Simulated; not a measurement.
Computed with an electronic-structure code on PBE0-D4/def2-TZVP structures; ΔE is electronic, products minus reactants. CBS: MP2 limit from def2 TZ/QZ plus the TZ coupled-cluster correction, frozen cores. This one scheme is used for every species. DFT in def2-TZVPP. B3LYP here is the variant with VWN-RPA as its local correlation; programs differ in this. Each species was taken in one conformer, which may not be the lowest.

`B[SiH2][SiH](C)N` + SiH₄ → `B[SiH2][SiH3]` + `C[SiH2]N`  (formal exchange of groups at the Si–Si bond)

`B[SiH2][SiH](C)N`:

```xyz
15

B    -2.212    0.410    0.792
Si   -0.643    1.582    0.518
Si    0.964    0.086   -0.409
C     1.171   -1.389    0.718
N     0.593   -0.454   -2.007
H    -2.964    0.164   -0.107
H    -2.367   -0.192    1.816
H    -0.077    2.167    1.768
H    -0.844    2.673   -0.478
H     2.238    0.853   -0.526
H     1.394   -1.068    1.739
H     0.257   -1.987    0.751
H     1.985   -2.027    0.366
H     0.746    0.180   -2.775
H    -0.242   -0.997   -2.167
```

SiH₄:

Cartesian coordinates in Å:
```
Si 0.000 0.000 0.000
H 0.323 -1.142 0.892
H -0.462 1.150 0.817
H -1.073 -0.399 -0.945
H 1.212 0.390 -0.763
```

`B[SiH2][SiH3]`:

Cartesian coordinates in Å:
```
B 0.949 0.872 -1.396
Si 0.681 0.534 0.545
Si -1.130 -0.974 0.569
H 1.645 0.157 -2.054
H 0.338 1.733 -1.957
H 0.272 1.727 1.337
H 1.822 -0.136 1.228
H -0.771 -2.226 -0.150
H -2.317 -0.372 -0.095
H -1.489 -1.315 1.972
```

`C[SiH2]N`:

Z-matrix (Å, degrees):
```
C
Si 1 1.871
H 1 1.093 2 111.2
H 1 1.094 2 110.5 3 119.8
H 1 1.093 2 111.2 3 -120.4
N 2 1.720 1 116.4 3 60.2
H 2 1.489 1 108.4 3 -179.4
H 2 1.489 1 108.4 3 -60.3
H 6 1.007 2 120.7 1 73.7
H 6 1.007 2 120.7 1 -73.5
```

Problem. Is it downhill or uphill in electronic energy at CCSD(T)/CBS, and by how much? (An estimate is asked.)

Solution. Computed: Downhill: ΔE = -4.3 kJ/mol.

Problem. What do these levels give: B3LYP, SCS-MP2/def2-TZVPP, CCSD/def2-TZVPP, HF/def2-QZVPP, MP2/def2-QZVPP, HF/CBS(def2)? (An estimate is asked.)

Solution. The program gave: B3LYP -7.1, SCS-MP2/def2-TZVPP -4.9, CCSD/def2-TZVPP -5.8, HF/def2-QZVPP -13.3, MP2/def2-QZVPP -3.9, HF/CBS(def2) -13.3 kJ/mol.

Largest T1 diagnostic among the species: 0.014.

The D4 term adds +6.2 kJ/mol with B3LYP and +3.9 kJ/mol with PBE0; it sums over pairs of atoms, weighted by their polarisabilities, and B3LYP, whose exchange is more repulsive, gets the larger term. From PBE to PBE0 (25 % exact exchange), in def2-TZVPP and without D4, ΔE moves by −3.5 kJ/mol. In def2-TZVPP, CCSD(T) changes the Hartree–Fock value by +9.6 kJ/mol (the triples alone add +2.2 kJ/mol) and MP2 changes it by +9.7 kJ/mol.

Wall-clock times of runs on species here (5 to 15 atoms): PBE0-D4/def2-TZVPP single point (4 runs), 0.45 to 3.6 s each on 2 to 4 threads; CCSD(T)/def2-QZVPP single point, 12 s on 2 threads; MP2/def2-QZVPP single point (3 runs), 13 to 22 s each on 2 to 4 threads; PBE0-D4/def2-TZVP relaxation (4 runs), 2 to 22 s each on 2 to 4 threads; CCSD(T)/def2-TZVPP single point (4 runs), 1 s to 4.3 min each on 2 to 4 threads; PBE0-D4/def2-TZVP vibrational analysis (3 runs), 9 s to 2 min each on 2 threads. They ran on AMD EPYC 9R45 or Arm Neoverse V1 (where recorded). Some hosts were shared, so the times are rough. The program was a development build.
